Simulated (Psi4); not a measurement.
Psi4 was given this input:
```
memory 2 GB

molecule {
0 2
F     2.28800819   -0.25131237   -0.03783998
B     1.01482057   -0.12552342    0.08614484
B    -0.53657336    0.05826643    0.01378160
F    -1.15328058    1.24668203    0.14170634
F    -1.40042050   -0.95800468   -0.15938105
}

set {
  basis def2-svpd
  reference uhf
  freeze_core true
  mp2_type conv
  scf_type pk
  puream true
  d_convergence 1e-8
}

energy('mp2')
print_variables()
```

Q: What does this run give for the nuclear repulsion energy, total energy, SCF-reference <S^2>?

A: 
| Quantity | Value |
|---|---|
| nuclear repulsion energy | 131.2913 Eh |
| total energy | -348.2308 Eh |
| SCF-reference <S^2> | 0.758 |

These values belong to the state on which the SCF converged, which isn't shown to be the lowest.
